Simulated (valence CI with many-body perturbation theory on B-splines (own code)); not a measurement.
## E1 line list for Pa LXXIX

Computed by relativistic CI+MBPT: three valence electrons over a frozen Dirac-Fock core [Ne], a basis of 11 s, 11 p, 9 d, 7 f, 5 g, 2 h, 1 i functions for each j, with the one-electron correlation potential Σ1, the two-electron term Σ2, the three-electron term Σ3, Breit, model QED; selected CI, second order for the rest (own B-spline code, finite nucleus).

The last digits are not significant, and no measured levels were compared; by estimate large intervals hold to a few tenths of a per cent, small ones and those within an open d or f shell to about a per cent.

Lines 101 to 150 of 262 in falling wavelength, among levels below 229.27 Ry, chosen from the strongest by gf and those to the six lowest levels. Wavelengths and rates use the calculated energies. Electric multipoles are in the length gauge, E1 and E2 with the static RPA response of the core. Weak lines are less certain than strong ones. Lines between different terms over intervals too small for the method are left out, as are lines whose strength nearly cancels. The highest levels of a list are the least certain.

Levels are named by their leading jj configuration (3d3/2^4 stands for four electrons in 3d with j = 3/2), which in mixed levels can hold well under half, so a name can repeat and another be missing. Letters in brackets count levels of one name in rising energy.

```
λ vac (nm)                          Upper                       Lower   A (s⁻¹)  S (a.u.)
     1.023          (3p1/2 3p3/2^2) J=3/2      (3s 3p1/2 3p3/2) J=1/2  7.29e+12  1.54e-02
     1.022  (3p1/2 3p3/2 3d5/2) J=3/2 [a]      (3s 3p1/2 3d5/2) J=3/2  5.37e+12  1.13e-02
     1.020  (3p1/2 3p3/2 3d5/2) J=7/2 [a]      (3s 3p1/2 3d5/2) J=7/2  9.19e+11  3.85e-03
     1.018     (3s 3p3/2 3d5/2) J=3/2 [a]          (3s^2 3d5/2) J=5/2  1.59e+12  3.31e-03
     1.018          (3p1/2 3p3/2^2) J=5/2  (3s 3p1/2 3p3/2) J=3/2 [b]  3.81e+12  1.19e-02
     1.015  (3p1/2 3p3/2 3d5/2) J=5/2 [a]  (3s 3p1/2 3d5/2) J=5/2 [b]  4.22e+12  1.31e-02
     1.015  (3p1/2 3p3/2 3d3/2) J=3/2 [b]  (3s 3p1/2 3d3/2) J=3/2 [b]  9.37e+11  1.93e-03
     1.014      (3p1/2 3p3/2 3d5/2) J=9/2      (3s 3p1/2 3d5/2) J=7/2  4.75e+12  2.44e-02
     1.013  (3p1/2 3p3/2 3d3/2) J=5/2 [a]      (3s 3p1/2 3d3/2) J=5/2  2.22e+12  6.83e-03
     1.013  (3p1/2 3p3/2 3d3/2) J=5/2 [b]  (3s 3p1/2 3d3/2) J=3/2 [b]  7.80e+12  2.40e-02
     1.010     (3s 3p1/2 3d3/2) J=3/2 [a]          (3s 3p1/2^2) J=1/2  2.16e+11  4.41e-04
     1.009          (3p1/2 3p3/2^2) J=3/2  (3s 3p1/2 3p3/2) J=3/2 [b]  1.79e+12  3.64e-03
     1.005     (3s 3p3/2 3d3/2) J=3/2 [b]          (3s^2 3d3/2) J=3/2  6.38e+12  1.28e-02
     1.005  (3p1/2 3p3/2 3d5/2) J=7/2 [b]  (3s 3p1/2 3d5/2) J=5/2 [b]  6.51e+11  2.61e-03
     1.005  (3p1/2 3p3/2 3d5/2) J=5/2 [a]      (3s 3p1/2 3d5/2) J=7/2  1.33e+12  3.99e-03
     1.004  (3p1/2 3p3/2 3d5/2) J=5/2 [b]      (3s 3p1/2 3d5/2) J=3/2  2.60e+12  7.80e-03
     1.004  (3p1/2 3p3/2 3d3/2) J=3/2 [a]      (3s 3p1/2 3d3/2) J=5/2  3.18e+12  6.36e-03
     1.003  (3p1/2 3p3/2 3d5/2) J=7/2 [a]  (3s 3p1/2 3d5/2) J=5/2 [a]  8.97e+12  3.58e-02
     1.003          (3p1/2 3d3/2^2) J=5/2       (3p1/2^2 3d3/2) J=3/2  3.18e+12  9.51e-03
     1.001     (3s 3p3/2 3d5/2) J=7/2 [b]          (3s^2 3d5/2) J=5/2  1.65e+13  6.55e-02
     1.001  (3p1/2 3p3/2 3d5/2) J=5/2 [b]  (3s 3p1/2 3d5/2) J=5/2 [b]  8.84e+11  2.62e-03
    0.9995          (3p1/2 3p3/2^2) J=5/2      (3s 3p1/2 3p3/2) J=5/2  1.12e+12  3.32e-03
    0.9982     (3s 3p1/2 3p3/2) J=3/2 [b]          (3s^2 3p1/2) J=1/2  3.40e+12  6.67e-03
    0.9967  (3p1/2 3p3/2 3d3/2) J=1/2 [b]      (3s 3p1/2 3d3/2) J=1/2  3.62e+12  3.54e-03
    0.9955  (3p1/2 3p3/2 3d3/2) J=1/2 [a]       (3p1/2^2 3p3/2) J=3/2  2.90e+12  2.83e-03
    0.9951      (3p1/2 3p3/2 3d3/2) J=7/2      (3s 3p1/2 3d3/2) J=5/2  1.22e+13  4.74e-02
    0.9945  (3p1/2 3p3/2 3d5/2) J=7/2 [b]      (3s 3p1/2 3d5/2) J=7/2  5.52e+11  2.14e-03
    0.9942      (3p1/2 3p3/2 3d5/2) J=1/2      (3s 3p1/2 3d5/2) J=3/2  3.00e+12  2.91e-03
    0.9941     (3s 3p3/2 3d3/2) J=5/2 [b]          (3s^2 3d3/2) J=3/2  3.04e+13  8.83e-02
    0.9935     (3s 3p3/2 3d3/2) J=1/2 [a]  (3s 3p1/2 3p3/2) J=3/2 [b]  3.49e+12  3.38e-03
    0.9931          (3p1/2^2 3p3/2) J=3/2          (3s 3p1/2^2) J=1/2  2.21e+12  4.28e-03
    0.9913  (3p1/2 3p3/2 3d5/2) J=3/2 [a]  (3s 3p1/2 3d5/2) J=5/2 [a]  2.66e+12  5.11e-03
    0.9913     (3s 3p3/2 3d3/2) J=3/2 [a]  (3s 3p1/2 3p3/2) J=3/2 [b]  7.10e+11  1.37e-03
    0.9908  (3p1/2 3p3/2 3d3/2) J=5/2 [a]  (3s 3p1/2 3d3/2) J=3/2 [a]  4.47e+12  1.29e-02
    0.9905          (3p1/2 3p3/2^2) J=3/2      (3s 3p1/2 3p3/2) J=5/2  2.66e+12  5.10e-03
    0.9901  (3p1/2 3p3/2 3d5/2) J=5/2 [b]      (3s 3p1/2 3d5/2) J=7/2  1.63e+12  4.68e-03
    0.9875     (3s 3p3/2 3d3/2) J=1/2 [b]  (3s 3p1/2 3p3/2) J=3/2 [b]  1.10e+13  1.04e-02
    0.9873     (3s 3d3/2 3d5/2) J=5/2 [a]      (3s 3p1/2 3d5/2) J=3/2  7.74e+11  2.21e-03
    0.9861     (3s 3p3/2 3d3/2) J=1/2 [c]          (3s^2 3d3/2) J=3/2  2.31e+13  2.18e-02
    0.9856  (3p1/2 3p3/2 3d5/2) J=3/2 [b]  (3s 3p1/2 3d5/2) J=5/2 [b]  6.87e+12  1.30e-02
    0.9851             (3s 3p3/2^2) J=1/2          (3s^2 3p3/2) J=3/2  1.38e+13  1.31e-02
    0.9847         (3s 3p1/2 3p3/2) J=1/2          (3s^2 3p1/2) J=1/2  1.90e+13  1.79e-02
    0.9826     (3s 3p3/2 3d3/2) J=5/2 [a]  (3s 3p1/2 3p3/2) J=3/2 [b]  3.69e+12  1.04e-02
    0.9818  (3p1/2 3p3/2 3d3/2) J=3/2 [a]  (3s 3p1/2 3d3/2) J=3/2 [a]  7.66e+12  1.43e-02
    0.9812     (3s 3p3/2 3d5/2) J=3/2 [b]          (3s^2 3d5/2) J=5/2  1.76e+13  3.27e-02
    0.9801          (3p1/2 3p3/2^2) J=5/2  (3s 3p1/2 3p3/2) J=3/2 [a]  1.36e+12  3.80e-03
    0.9797     (3s 3d3/2 3d5/2) J=7/2 [a]  (3s 3p1/2 3d5/2) J=5/2 [b]  9.35e+11  3.47e-03
    0.9795     (3s 3p3/2 3d5/2) J=5/2 [b]          (3s^2 3d5/2) J=5/2  1.61e+13  4.49e-02
    0.9787             (3s 3d3/2^2) J=3/2      (3s 3p1/2 3d3/2) J=1/2  1.49e+13  2.75e-02
    0.9787  (3p1/2 3p3/2 3d3/2) J=1/2 [a]  (3s 3p1/2 3d3/2) J=3/2 [a]  1.13e+13  1.04e-02
```

The calculation behind this took 2.7 min (wall time) on one thread of AMD EPYC 7R43 (Zen 3). The host was shared with other jobs, which can slow a run.
